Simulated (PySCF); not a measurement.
2-methoxy-1,3-cyclohexadiene, C7H10O.
Geometry (PBE0-D3(BJ)/def2-SVP, Å), atoms numbered from 1 in this order:
```xyz
18
C7H10O angstrom
C      2.869    0.347   -0.187
O      1.770    0.052   -0.997
C      0.548    0.057   -0.422
C      0.272    0.311    0.874
C     -1.162    0.347    1.327
C     -2.046   -0.610    0.531
C     -1.759   -0.539   -0.941
C     -0.526   -0.238   -1.374
H      3.761    0.302   -0.825
H      2.791    1.357    0.255
H      2.974   -0.384    0.636
H      1.058    0.573    1.585
H     -1.554    1.379    1.223
H     -1.230    0.108    2.400
H     -3.110   -0.407    0.732
H     -1.866   -1.652    0.864
H     -2.548   -0.794   -1.654
H     -0.267   -0.229   -2.435
```

Level: B3LYP/def2-SVPD in PySCF, non-relativistic, on one gas-phase PBE0-D3(BJ)/def2-SVP geometry that isn't relaxed in the solvent. The solvent is an IEF-PCM continuum (Bondi radii, 1.10 Å for H, scaled by 1.2). Specific hydrogen bonds and non-electrostatic terms are outside this model.

Gas phase at B3LYP/def2-SVPD: HOMO -5.66 eV, LUMO -0.74 eV, dipole 0.97 D.

**Question.** What does the continuum do to the energy, the frontier levels and the dipole at B3LYP/def2-SVPD in benzene and chloroform?

**Answer.** 
```tsv
solvent	ε	E(solvent) − E(gas) (kcal/mol)	polarisation term (kcal/mol)	distortion of the solute (kcal/mol)	HOMO (eV)	LUMO (eV)	dipole (D)
benzene	2.271	-1.33	-1.41	0.08	-5.66	-0.73	1.15
chloroform	4.711	-2.15	-2.39	0.24	-5.68	-0.75	1.28
```

The polarisation term is half the interaction of the solute with the surface charges that it induces; the rest is the cost of distorting the solute's density. The sum is the electrostatic part of solvation alone. From benzene to chloroform the lowering changes by a factor 1.62, Onsager's factor (ε − 1)/(2ε + 1) by 1.55 and ε itself by 2.1.

**Question.** Give the dipole vector in the frame of the coordinates (D, pointing from negative to positive charge), gas and chloroform.

**Answer.** Gas (0.18, 0.16, 0.94), solvent (0.12, 0.20, 1.26). Its length changes by +32 % and its direction by 5°.

**Question.** How does the static polarisability (B3LYP/def2-SVPD, frozen core, with the continuum's full static response) change?

**Answer.** 
```
    medium  isotropic (au)  principal values (au)  ⟨r²⟩ of the electrons (bohr²)
       gas            87.9      64.5, 89.7, 109.4                         1044.8
   benzene           101.0     73.9, 104.5, 124.5                         1044.0
chloroform           110.0     81.5, 114.9, 133.7                         1043.6
```

The isotropic value in chloroform is 1.25 times the gas-phase one; no cavity-field correction is applied. ⟨r²⟩ is taken about the centre of nuclear charge.

Time: 40 s; peak memory 1.1 GiB. Hardware: one thread of an Arm Neoverse V2 (shared host). This is the whole response run at B3LYP/def2-SVPD in chloroform, SCF included.
